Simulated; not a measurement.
Species: Te XLIX. Configuration: [He] 2s2 (the NIST ground configuration). Method: non-relativistic Kohn-Sham, PBE, spin-polarised, spherical densities, point nucleus; relativity is left out, which matters for an element this heavy; computed with a radial shooting solver on a logarithmic mesh with Libxc functionals.

Normalised radial functions P(r) = r R(r), r in bohr:

r	1s	2s
0.002753	1.7764	0.6104
0.00303	1.9274	0.6619
0.003336	2.0882	0.7166
0.003672	2.2588	0.7745
0.004042	2.4390	0.8355
0.004449	2.6286	0.8992
0.004897	2.8268	0.9656
0.00539	3.0328	1.0340
0.005934	3.2456	1.1039
0.006531	3.4633	1.1745
0.00719	3.6842	1.2450
0.007914	3.9057	1.3140
0.008711	4.1249	1.3801
0.009589	4.3384	1.4415
0.01056	4.5421	1.4963
0.01162	4.7314	1.5419
0.01279	4.9015	1.5757
0.01408	5.0469	1.5945
0.0155	5.1619	1.5950
0.01706	5.2407	1.5736
0.01878	5.2779	1.5265
0.0205	5.2709	1.4573
0.02257	5.2143	1.3502
0.02484	5.1034	1.2067
0.02735	4.9366	1.0242
0.0301	4.7138	0.8006
0.03314	4.4375	0.5356
0.03648	4.1125	0.2303
0.04015	3.7463	-0.1119
0.0442	3.3487	-0.4852
0.04865	2.9317	-0.8811
0.05355	2.5084	-1.2881
0.05895	2.0928	-1.6922
0.06489	1.6983	-2.0770
0.07142	1.3369	-2.4245
0.07862	1.0178	-2.7165
0.08654	0.7469	-2.9353
0.09526	0.5262	-3.0662
0.1049	0.3546	-3.0995
0.1154	0.2274	-3.0318
0.1271	0.1382	-2.8672
0.1399	0.0791	-2.6180
0.1527	0.0448	-2.3317
0.1681	0.0225	-1.9790
0.1851	0.0104	-1.6105
0.2037	0.0044	-1.2524
0.2242	0.0017	-0.9271
0.2468	0.0006	-0.6504
0.2717	0.0002	-0.4302
0.2991	0.0001	-0.2670
0.3292	0.0000	-0.1544
0.3624	0.0000	-0.0827
0.3989	0.0000	-0.0407

1s: eigenvalue -35019 eV, 0 radial nodes, <r> = 0.0291 bohr, 90 % of the charge inside 0.0517 bohr. 2s: eigenvalue -8359.7 eV, 1 radial node at r = 0.0390 bohr, <r> = 0.119 bohr, 90 % of the charge inside 0.181 bohr.

Time and hardware: the calculation behind this took 0.12 s of wall time on one thread (processor not recorded).
